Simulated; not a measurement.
A nudged elastic band was laid between two geometries of BClFH3O (7 atoms, charge 0, multiplicity 1).

The calculation used an electronic-structure code, RKS revPBE-D4/def2-SVP.

```yaml
movable_images: 9
climbing_image: yes
spring: 5.0 eV/Å²
optimiser: quadratic models (default)
start_path: through a guess of the saddle point
force_threshold: 0.03 eV/Å
iteration_limit: 60
end_points: relaxed
```

Initial state:

```xyz
7
Properties=species:S:1:pos:R:3
B 0.053 -0.063 0.149
Cl -0.069 0.552 1.896
H 1.076 0.220 -0.440
F -1.129 -0.014 -0.546
O 0.187 -1.784 0.450
H -0.656 -2.138 0.090
H 0.075 -1.802 1.429
```

Final state:

```xyz
7
Properties=species:S:1:pos:R:3
B -0.045 -0.408 -0.613
Cl 0.360 -0.281 3.244
H 0.826 0.426 -0.504
F -0.962 -0.325 -1.588
O -0.089 -1.453 0.271
H -0.839 -2.059 0.104
H 0.287 -0.930 2.112
```

Which bonds break or form, and what moves?

Bonds broken: B1–Cl2, O5–H7. Bonds formed: Cl2–H7. BClFH3O becomes BFH2O + ClH.

Give the energies along the band, and the barrier.

It converged. The highest image is number 3 of 0 to 10, 0.52 eV above the first end and 0.71 eV above the last; the last end lies 0.19 eV below the first. A vibrational analysis at the climbing image gives one clearly imaginary mode, 835i cm⁻¹: a first-order saddle point. The orbitals stay closed-shell, which can raise the energy where a bond breaks towards radicals; this wasn't checked here.

```tsv
image	path coordinate (Å)	energy (eV)	B1–Cl2 (Å)	O5–H7 (Å)	Cl2–H7 (Å)
0	0.00	0.00	1.86	0.99	2.40
1	0.28	0.06	1.91	1.00	2.08
2	0.57	0.29	2.05	1.07	1.79
3	0.85	0.52	2.25	1.26	1.54
4	1.19	0.22	2.53	1.59	1.37
5	1.53	-0.06	2.87	1.86	1.31
6	1.87	-0.15	3.18	2.05	1.31
7	2.21	-0.18	3.43	2.07	1.30
8	2.55	-0.18	3.61	2.02	1.31
9	2.89	-0.18	3.76	1.97	1.31
10	3.23	-0.19	3.88	1.95	1.31
```

What is the geometry of the highest image?


```xyz
7
Properties=species:S:1:pos:R:3:forces:R:3
B 0.053 -0.289 -0.069 -0.01 0.01 -0.01
Cl -0.057 0.158 2.131 0.00 0.00 0.00
H 1.072 0.257 -0.417 0.00 0.00 0.00
F -1.136 0.005 -0.626 0.01 0.00 0.00
O 0.177 -1.737 0.337 0.01 0.00 0.00
H -0.681 -2.183 0.173 0.00 0.00 0.00
H 0.109 -1.240 1.497 0.00 -0.01 0.00
```

What are the harmonic wavenumbers there?

835i, 216, 396, 453, 497, 517, 870, 938, 1028, 1106, 1131, 1276, 1500, 2644, 3653 cm⁻¹.

Time of the run: 110 s on 1 thread of AMD EPYC 9R45 96-Core Processor (Zen 5), with other jobs on the host, peak memory 0.17 GiB.
